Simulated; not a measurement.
`COC[SiH2]O` + `CCN` → `CCCN` + `OC[SiH2]O`  (formal exchange of groups at a C–O bond)

Calculated with an electronic-structure code (gas phase, PBE0-D4/def2-TZVP geometries, no zero-point term in ΔE). CBS: MP2 limit from def2 TZ/QZ plus the TZ coupled-cluster correction, frozen cores. DFT in def2-TZVPP. Each species was taken in one conformer, which may not be the lowest.

`COC[SiH2]O`:

```xyz
13

C     0.067    0.223    1.768
O     0.304    1.033    0.647
C     0.918    0.326   -0.423
Si   -0.372   -0.684   -1.381
O    -1.735    0.241   -1.425
H    -0.602   -0.618    1.539
H     1.005   -0.185    2.169
H    -0.402    0.848    2.529
H     1.333    1.087   -1.092
H     1.764   -0.276   -0.062
H    -0.653   -1.995   -0.731
H     0.100   -0.948   -2.765
H    -1.728    0.948   -0.773
```

`CCN`:

```xyz
10

C     0.077    0.463    0.965
C    -0.173   -0.625   -0.069
N     0.016   -0.234   -1.456
H    -0.085    0.095    1.982
H    -0.593    1.314    0.807
H     1.105    0.833    0.902
H    -1.195   -1.003    0.035
H     0.483   -1.478    0.129
H     0.963    0.096   -1.603
H    -0.597    0.538   -1.691
```

`CCCN`:

```xyz
13

C    -0.655    0.623    1.477
C     0.369    0.170    0.451
C    -0.270   -0.330   -0.838
N     0.643   -0.783   -1.873
H    -1.329   -0.195    1.749
H    -0.179    0.978    2.394
H    -1.270    1.438    1.087
H     0.992   -0.629    0.872
H     1.050    0.996    0.213
H    -0.953   -1.155   -0.606
H    -0.895    0.463   -1.263
H     1.221   -1.540   -1.527
H     1.275   -0.035   -2.137
```

`OC[SiH2]O`:

Cartesian coordinates in Å:
```
O 0.257 0.853 1.637
C -0.528 -0.130 0.973
Si -0.310 0.007 -0.890
O 1.317 0.111 -1.189
H 1.129 0.863 1.229
H -1.570 0.047 1.254
H -0.280 -1.144 1.326
H -0.904 -1.171 -1.586
H -0.902 1.267 -1.397
H 1.792 -0.704 -1.357
```

Q: Is it downhill or uphill in electronic energy at CCSD(T)/CBS, and by how much? (Best estimate.)

A: Computed: Downhill: ΔE = -0.44 eV.

Q: What do these levels give: PBE0-D4, B2PLYP, PBE, BLYP, MP2/def2-QZVPP, CCSD/CBS(def2)? (Best estimate.)

A: The calculation gave: PBE0-D4 -0.41, B2PLYP -0.39, PBE -0.40, BLYP -0.35, MP2/def2-QZVPP -0.46, CCSD/CBS(def2) -0.44 eV.

Q: What do rigid-rotor, harmonic-oscillator terms from PBE0-D4/def2-TZVP frequencies (298.15 K, 1 bar) make of the CCSD(T)/CBS value? (An estimate is asked.)

A: The calculation gave: ΔZPE = +0.01 eV, ΔH = -0.43 eV, ΔS = 2 J/(mol·K), ΔG = -0.43 eV. Modes under 50 cm⁻¹ make the entropy rough.

Largest T1 diagnostic among the species: 0.011.

At CCSD(T), def2-SVP lies +0.10 eV from the extrapolated value and def2-TZVPP +0.03 eV. In def2-TZVPP, CCSD(T) changes the Hartree–Fock value by −0.04 eV (the triples alone add +0.01 eV) and MP2 changes it by −0.08 eV. Leaving LDA and LC-ωPBE aside and taking each functional with its dispersion term where it has one, the values, not all of them listed here, spread over 0.12 eV, from PBE-QIDH to BLYP-D4.

Wall times of runs on species here (10 to 13 atoms): BLYP-D4/def2-TZVPP single point (4 runs), 0.95 to 2.9 s each; PBE0-D4/def2-TZVPP single point (4 runs), 1.2 to 3.9 s each; CCSD(T)/def2-SVP single point (4 runs), 1.2 to 6 s each; MP2/def2-QZVPP single point (4 runs), 8.5 to 26 s each; CCSD(T)/def2-TZVPP single point (4 runs), 19 s to 3.3 min each; PBE0-D4/def2-TZVP vibrational analysis (4 runs), 47 s to 2.7 min each. They ran on 2 to 4 threads of Arm Neoverse V1 or Arm Neoverse V2 (where recorded). Some hosts were shared, so the times are rough. The program was a development build.
